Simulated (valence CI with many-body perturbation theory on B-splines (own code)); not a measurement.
# Ts¹¹⁰⁺: electric-dipole lines

Calculated by relativistic CI+MBPT: five valence electrons over a frozen Dirac-Fock core [He], radial functions for each j: 11 s, 11 p, 10 d, 8 f, 5 g, 2 h, with the one-electron correlation potential Σ1, the two-electron term Σ2, the three-electron term Σ3, Breit, model QED; selected CI, second order for the rest, scaled by the run's own slope (own B-spline code, finite nucleus).

The last digits are not significant, and no measured levels were compared; by estimate large intervals hold to a few tenths of a per cent, small ones and those within an open d or f shell to about a per cent. Among the levels kept, up to 5200 cm⁻¹ of a level comes from second order outside the variational space, and about a tenth of that is noise between levels of different J, which matters for small intervals. The start configuration was taken from a lighter ion of the sequence.

Lines 51 to 100 of 600 in falling wavelength, among levels below 3016.8 Ry, chosen from the strongest by gf and those to the six lowest levels. Wavelengths and rates use the calculated energies. Electric multipoles are in the length gauge with retardation, E1 and E2 with the static RPA response of the core. Weak lines are less certain than strong ones. Lines between different terms over intervals too small for the method are left out, as are lines whose strength nearly cancels. The highest levels of a list are the least certain.

Levels are named by their leading jj configuration (3d3/2^4 stands for four electrons in 3d with j = 3/2), which in mixed levels can hold well under half, so a name can repeat and another be missing. Letters in brackets count levels of one name in rising energy.

| λ vac (nm) | Upper | Lower | A (s⁻¹) | S (a.u.) |
| --- | --- | --- | --- | --- |
| 2.693 | (2s 2p1/2^2 2p3/2 3d5/2) J=7/2 [a] | (2s^2 2p1/2 2p3/2 3d5/2) J=7/2 [b] | 1.05e+10 | 8.07e-04 |
| 2.685 | (2s 2p1/2^2 2p3/2 3d5/2) J=9/2 | (2s^2 2p1/2 2p3/2 3d5/2) J=7/2 [a] | 2.18e+10 | 2.09e-03 |
| 2.680 | (2s 2p1/2^2 2p3/2 3d5/2) J=7/2 [a] | (2s^2 2p1/2 2p3/2 3d5/2) J=5/2 [b] | 1.62e+10 | 1.23e-03 |
| 2.639 | (2s 2p1/2^2 2p3/2 3s) J=5/2 | (2s^2 2p1/2 2p3/2 3s) J=5/2 | 1.34e+10 | 7.28e-04 |
| 2.638 | (2s 2p1/2^2 2p3/2 3d3/2) J=5/2 [a] | (2s^2 2p1/2 2p3/2 3d3/2) J=3/2 [a] | 9.77e+09 | 5.31e-04 |
| 2.624 | (2s 2p1/2^2 2p3/2 3p3/2) J=7/2 | (2s^2 2p1/2 2p3/2 3p3/2) J=7/2 | 1.24e+10 | 8.85e-04 |
| 2.622 | (2s 2p1/2^2 2p3/2 3p3/2) J=5/2 [a] | (2s^2 2p1/2 2p3/2 3p3/2) J=5/2 [b] | 1.02e+10 | 5.44e-04 |
| 2.620 | (2s 2p1/2^2 2p3/2 3p3/2) J=5/2 [a] | (2s^2 2p1/2 2p3/2 3p3/2) J=3/2 [b] | 1.24e+10 | 6.62e-04 |
| 2.619 | (2s 2p1/2^2 2p3/2 3p3/2) J=7/2 | (2s^2 2p1/2 2p3/2 3p3/2) J=5/2 [a] | 1.46e+10 | 1.04e-03 |
| 2.616 | (2s 2p1/2^2 2p3/2 3d3/2) J=7/2 | (2s^2 2p1/2 2p3/2 3d3/2) J=7/2 | 1.23e+10 | 8.71e-04 |
| 2.610 | (2s 2p1/2^2 2p3/2 3s) J=5/2 | (2s^2 2p1/2 2p3/2 3s) J=3/2 [a] | 1.08e+10 | 5.67e-04 |
| 2.598 | (2s 2p1/2^2 2p3/2 3d3/2) J=5/2 [a] | (2s^2 2p1/2 2p3/2 3d3/2) J=5/2 [a] | 1.38e+10 | 7.16e-04 |
| 2.585 | (2s 2p1/2^2 2p3/2 3d5/2) J=5/2 [a] | (2s^2 2p1/2 2p3/2 3d5/2) J=5/2 [a] | 1.38e+10 | 7.05e-04 |
| 2.583 | (2s 2p1/2^2 2p3/2 3d5/2) J=5/2 [a] | (2s^2 2p1/2 2p3/2 3d5/2) J=3/2 [a] | 1.49e+10 | 7.62e-04 |
| 2.561 | (2s 2p1/2^2 2p3/2 3d5/2) J=1/2 | (2s^2 2p1/2 2p3/2 3d5/2) J=3/2 [b] | 3.12e+10 | 5.16e-04 |
| 2.494 | (2s 2p1/2^2 2p3/2 3p3/2) J=3/2 [a] | (2s^2 2p1/2 2p3/2 3p3/2) J=3/2 [a] | 1.69e+10 | 5.17e-04 |
| 2.493 | (2s 2p1/2^2 2p3/2 3p1/2) J=5/2 | (2s^2 2p1/2 2p3/2 3p1/2) J=5/2 | 1.56e+10 | 7.18e-04 |
| 2.493 | (2s 2p1/2^2 2p3/2 3p3/2) J=3/2 [a] | (2s^2 2p1/2 2p3/2 3p3/2) J=1/2 [a] | 1.39e+10 | 4.24e-04 |
| 2.469 | (2s 2p1/2^2 2p3/2 3d5/2) J=3/2 [a] | (2s^2 2p1/2 2p3/2 3d5/2) J=5/2 [a] | 2.10e+10 | 6.23e-04 |
| 2.455 | (2s^2 2p1/2^2 6d3/2) J=3/2 | (2s^2 2p1/2^2 6p1/2) J=1/2 | 7.61e+12 | 2.22e-01 |
| 2.443 | (2s^2 2p1/2^2 6p3/2) J=3/2 | (2s^2 2p1/2^2 6s) J=1/2 | 7.78e+12 | 2.24e-01 |
| 2.430 | (2s 2p1/2^2 2p3/2 3p1/2) J=3/2 [a] | (2s^2 2p1/2 2p3/2 3p1/2) J=3/2 [a] | 2.09e+10 | 5.92e-04 |
| 2.429 | (2s 2p1/2^2 2p3/2 3p1/2) J=3/2 [a] | (2s^2 2p1/2 2p3/2 3p1/2) J=1/2 | 2.07e+10 | 5.86e-04 |
| 2.310 | (2s 2p1/2^2 2p3/2^2) J=5/2 | (2s^2 2p1/2 2p3/2^2) J=5/2 | 2.13e+10 | 7.76e-04 |
| 2.290 | (2s^2 2p1/2^2 6d3/2) J=3/2 | (2s^2 2p1/2 2p3/2 3p3/2) J=1/2 [b] | 2.44e+10 | 5.78e-04 |
| 2.280 | (2s 2p1/2^2 2p3/2^2) J=5/2 | (2s^2 2p1/2 2p3/2^2) J=3/2 | 2.58e+10 | 9.06e-04 |
| 2.269 | (2s 2p1/2^2 2p3/2 3p3/2) J=1/2 [a] | (2s^2 2p1/2 2p3/2 3p3/2) J=3/2 [a] | 3.12e+10 | 3.59e-04 |
| 2.227 | (2s 2p1/2^2 2p3/2 3p3/2) J=3/2 [b] | (2s^2 2p1/2^2 6p1/2) J=1/2 | 5.31e+10 | 1.16e-03 |
| 2.057 | (2s 2p1/2 2p3/2^3) J=3/2 [b] | (2s^2 2p3/2^3) J=3/2 | 2.44e+10 | 4.20e-04 |
| 2.010 | (2p1/2^2 2p3/2^3) J=3/2 | (2s 2p1/2 2p3/2^3) J=1/2 | 2.86e+10 | 4.59e-04 |
| 2.003 | (2s 2p1/2^2 2p3/2 3d5/2) J=7/2 [b] | (2s^2 2p1/2 2p3/2 3d5/2) J=5/2 [b] | 1.24e+10 | 3.93e-04 |
| 2.001 | (2s 2p1/2^2 2p3/2 3d5/2) J=3/2 [b] | (2s^2 2p1/2 2p3/2 3d5/2) J=1/2 | 3.16e+10 | 5.00e-04 |
| 1.991 | (2s 2p1/2^2 2p3/2 3d5/2) J=3/2 [b] | (2s^2 2p1/2 2p3/2 3d5/2) J=3/2 [b] | 2.89e+10 | 4.51e-04 |
| 1.991 | (2p1/2^2 2p3/2^3) J=3/2 | (2s 2p1/2 2p3/2^3) J=3/2 [b] | 4.16e+10 | 6.49e-04 |
| 1.979 | (2s 2p1/2^2 2p3/2 3d3/2) J=3/2 [b] | (2s^2 2p1/2 2p3/2 3d3/2) J=3/2 [b] | 2.05e+10 | 3.14e-04 |
| 1.968 | (2s 2p1/2^2 2p3/2^2) J=1/2 | (2s^2 2p1/2 2p3/2^2) J=1/2 | 7.45e+10 | 5.60e-04 |
| 1.941 | (2s 2p1/2^2 2p3/2 3d3/2) J=5/2 [b] | (2s^2 2p1/2 2p3/2 3d3/2) J=5/2 [b] | 1.68e+10 | 3.63e-04 |
| 1.931 | (2s 2p1/2^2 2p3/2 3d5/2) J=5/2 [b] | (2s^2 2p1/2 2p3/2 3d5/2) J=7/2 [b] | 4.82e+10 | 1.03e-03 |
| 1.925 | (2s 2p1/2^2 2p3/2 3d5/2) J=5/2 [b] | (2s^2 2p1/2 2p3/2 3d5/2) J=5/2 [b] | 1.93e+10 | 4.08e-04 |
| 1.910 | (2s 2p1/2^2 2p3/2 3p3/2) J=3/2 [b] | (2s^2 2p1/2 2p3/2 3p3/2) J=5/2 [b] | 5.24e+10 | 7.21e-04 |
| 1.906 | (2s 2p1/2^2 2p3/2 3s) J=1/2 | (2s^2 2p1/2 2p3/2 3s) J=3/2 [b] | 5.46e+10 | 3.73e-04 |
| 1.883 | (2s 2p1/2^2 2p3/2 3d3/2) J=5/2 [b] | (2s^2 2p1/2 2p3/2 3d3/2) J=7/2 | 5.53e+10 | 1.09e-03 |
| 1.878 | (2s 2p1/2^2 2p3/2 3d5/2) J=7/2 [b] | (2s^2 2p1/2 2p3/2 3d5/2) J=9/2 | 5.57e+10 | 1.46e-03 |
| 1.872 | (2s 2p1/2^2 2p3/2 3d3/2) J=3/2 [b] | (2s^2 2p1/2 2p3/2 3d3/2) J=5/2 [a] | 4.26e+10 | 5.52e-04 |
| 1.865 | (2s 2p1/2^2 2p3/2 3d5/2) J=7/2 [b] | (2s^2 2p1/2 2p3/2 3d5/2) J=7/2 [a] | 1.72e+10 | 4.40e-04 |
| 1.864 | (2s 2p1/2^2 2p3/2 3d5/2) J=5/2 [b] | (2s^2 2p1/2 2p3/2 3d5/2) J=3/2 [a] | 1.92e+10 | 3.68e-04 |
| 1.843 | (2s 2p1/2^2 2p3/2 3p3/2) J=5/2 [b] | (2s^2 2p1/2 2p3/2 3p3/2) J=7/2 | 5.47e+10 | 1.01e-03 |
| 1.841 | (2s 2p1/2^2 2p3/2 3p3/2) J=5/2 [b] | (2s^2 2p1/2 2p3/2 3p3/2) J=5/2 [a] | 1.52e+10 | 2.81e-04 |
| 1.838 | (2s 2p1/2^2 2p3/2 3d5/2) J=3/2 [b] | (2s^2 2p1/2 2p3/2 3d5/2) J=5/2 [a] | 2.46e+10 | 3.02e-04 |
| 1.816 | (2s 2p1/2^2 2p3/2 3p1/2) J=1/2 | (2s^2 2p1/2 2p3/2 3p1/2) J=3/2 [a] | 4.76e+10 | 2.81e-04 |

Timing: the calculation behind this took 62 s (wall time) on one thread of Intel Xeon Platinum 8488C (Sapphire Rapids). The host was shared with other jobs.
